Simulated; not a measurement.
Basis sets compared for In(NHMe2)Me3 (C5H16InN). Total charge 0; singlet. Geometry PBE-D4/def2-SVP. The program on 2 threads of AMD EPYC 7R13 on a shared host and a share (18 GiB) of an NVIDIA H100 80GB HBM3; times are rough, and most runs start from earlier orbitals.

```xyz
23

In    0.764   -0.613    0.660
N    -0.644    0.459   -1.048
C    -0.415    1.906   -1.101
C    -2.053    0.097   -0.866
H    -0.295    0.030   -1.916
H     0.658    2.108   -1.281
H    -0.685    2.354   -0.123
H    -1.018    2.411   -1.891
H    -2.716    0.532   -1.651
H    -2.158   -1.005   -0.874
H    -2.399    0.465    0.121
C    -0.228    0.306    2.401
H     0.309    0.040    3.334
H    -1.275   -0.044    2.506
H    -0.231    1.413    2.326
C     2.669    0.234   -0.062
H     2.770    0.117   -1.161
H     3.528   -0.289    0.406
H     2.755    1.312    0.188
C     0.232   -2.677    0.085
H     0.287   -2.813   -1.015
H    -0.791   -2.942    0.422
H     0.936   -3.402    0.542
```

In the def2 sets In takes a core potential, while STO-3G treats all electrons; there is no spin–orbit coupling.

STO-3G and 6-31G are all-electron sets without relativity, so their totals don't compare with the def2 sets.

Binding counts from free atoms (In doublet, N quartet, C triplet, H doublet) in the same basis, without a counterpoise term.

```
           level  functions  energy (Eh)  HOMO (eV)  LUMO (eV)  binding per atom (eV)  wall time
       HF/STO-3G         73   -5933.0126      -7.00       9.48                   3.62      0.9 s
 PBE-D4/def2-SVP        190    -444.4914      -5.17       0.01                   3.76      1.5 s
PBE0-D4/def2-SVP        190    -444.5440      -6.37       0.87                   3.72      1.2 s
```

(1) Estimate the rows for HF/def2-TZVP, PBE-D4/def2-TZVP (with forces), PBE0-D4/def2-TZVP.

## Answers

(1) 
```tsv
level	functions	energy (Eh)	HOMO (eV)	LUMO (eV)	binding per atom (eV)	wall time
HF/def2-TZVP	332	-442.3812	-9.14	2.34	2.73	1.9 s
PBE-D4/def2-TZVP (with forces)	332	-444.7865	-5.32	-0.49	3.74	3.2 s
PBE0-D4/def2-TZVP	332	-444.8285	-6.46	0.32	3.70	1.5 s
```
